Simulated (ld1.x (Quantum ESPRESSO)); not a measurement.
Tc TM: all-electron and pseudo phase curves

- Element: Tc (Z = 43)
- Generator: ld1.x (Quantum ESPRESSO) 7.5
- Type: norm-conserving Troullier–Martins (Kleinman–Bylander form)
- Functional: PBE
- Relativity: non-relativistic
- Frozen core: [Ar] 3d10
- Valence charge: 15
- Reference configuration: 4s2 4p6 4d5 5s1 5p0 (charge +1)
- Partial waves: 4s (bound): rc 1.40 bohr; 4d (bound): rc 1.90 bohr; 4f channel at 0.25 Ry: rc 1.70 bohr; 4p (bound): rc 1.05 bohr
- Local potential: the p channel
- Core correction: Bessel-smoothed model core inside 0.60 bohr

Occupied shells without a wave of their own: 5s. They enter only through the test configuration that unscreens the potential, and ld1.x also counts them in the model core charge.

The phase is arctan(r·u′/u) with u = r·R(r), unwrapped; energies in Ry, scanned from -8 to 5 Ry. A pole is an energy at which the radial function vanishes at the test radius. The pseudo phase is shifted by a multiple of π to meet the all-electron one at the reference energy, and phase errors are pseudo minus all-electron; the curves can meet again beyond the range given. Levels narrower than the energy grid can be missing from the lists of poles.

**Question.** For each channel, where are the poles, and over which energies does the pseudopotential scatter like the atom?

**Answer.**

```csv
channel,radius (bohr),reference energy (Ry),"poles, all-electron","poles, pseudo",unbroken range about the reference energy with phases within 0.05 rad,phase error 1 Ry above the reference energy (rad)
s,2.06,-5.65,-5.37,-5.37,below -0.5,-0.001
p,2.06,-3.83,-3.37,-3.37,below 1.4,-0.000
d,2.06,-1.07,0.10,0.10,below 4.4,-0.000
f,2.06,0.25,3.89,3.96,the whole range,+0.002
```

ld1.x takes every shell without a wave as core, so the model core holds the 5s electrons as well and exchange and correlation see them twice. This cancels in the reference configuration, but the file is broken for other ones, and its errors say nothing about a proper core correction.

Phases in the d channel:

| E (Ry) | all-electron | pseudo |
| --- | --- | --- |
| -8.00 | 1.386 | 1.386 |
| -7.76 | 1.382 | 1.382 |
| -7.52 | 1.379 | 1.379 |
| -7.28 | 1.375 | 1.375 |
| -7.04 | 1.371 | 1.371 |
| -6.80 | 1.366 | 1.366 |
| -6.56 | 1.361 | 1.361 |
| -6.32 | 1.356 | 1.356 |
| -6.08 | 1.351 | 1.351 |
| -5.84 | 1.345 | 1.345 |
| -5.60 | 1.339 | 1.339 |
| -5.36 | 1.331 | 1.331 |
| -5.12 | 1.324 | 1.323 |
| -4.88 | 1.315 | 1.315 |
| -4.64 | 1.305 | 1.305 |
| -4.40 | 1.294 | 1.294 |
| -4.16 | 1.282 | 1.281 |
| -3.92 | 1.267 | 1.267 |
| -3.68 | 1.250 | 1.250 |
| -3.44 | 1.229 | 1.229 |
| -3.20 | 1.204 | 1.204 |
| -2.96 | 1.172 | 1.172 |
| -2.72 | 1.130 | 1.130 |
| -2.48 | 1.073 | 1.072 |
| -2.24 | 0.989 | 0.989 |
| -2.00 | 0.856 | 0.856 |
| -1.76 | 0.622 | 0.621 |
| -1.52 | 0.181 | 0.181 |
| -1.28 | -0.462 | -0.462 |
| -1.04 | -0.956 | -0.956 |
| -0.80 | -1.224 | -1.224 |
| -0.56 | -1.373 | -1.374 |
| -0.32 | -1.468 | -1.468 |
| -0.08 | -1.533 | -1.533 |
| 0.16 | -1.582 | -1.582 |
| 0.40 | -1.621 | -1.622 |
| 0.64 | -1.655 | -1.655 |
| 0.88 | -1.684 | -1.685 |
| 1.12 | -1.712 | -1.713 |
| 1.36 | -1.738 | -1.740 |
| 1.60 | -1.765 | -1.766 |
| 1.84 | -1.792 | -1.794 |
| 2.08 | -1.822 | -1.824 |
| 2.32 | -1.855 | -1.857 |
| 2.56 | -1.891 | -1.895 |
| 2.80 | -1.934 | -1.939 |
| 3.04 | -1.986 | -1.992 |
| 3.28 | -2.051 | -2.059 |
| 3.52 | -2.134 | -2.146 |
| 3.76 | -2.245 | -2.262 |
| 4.00 | -2.397 | -2.423 |
| 4.24 | -2.611 | -2.649 |
| 4.48 | -2.900 | -2.951 |
| 4.72 | -3.243 | -3.301 |
| 4.96 | -3.575 | -3.626 |

Timing: the calculation behind this needed 1.3 s (wall time) on one thread (processor not recorded).
